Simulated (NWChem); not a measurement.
|  | SMILES | formula | geometry optimised at |
|---|---|---|---|
| A | O[SiH](O)[SiH2]F | Si2H5O2F | PBE0/def2-SVP |
| B | F[Si@@H](Cl)OC=O | CH2ClFO2Si | PBE0/def2-SVP |
| C | NC[Si@H](N)F | CH7FN2Si | B3LYP/6-31G* (spherical d) |
| D | [F][Ca][F] | CaF2 | PBE0-D3(BJ)/def2-TZVP |

### Question
Rank by dipole moment, lowest first, as NWChem gives it at Hartree-Fock/def2-SVP. Flexible species stand in one conformer each, which need not be the lowest.

### Answer
B (1.41 D), C (2.10 D), A (3.56 D), D (4.59 D)
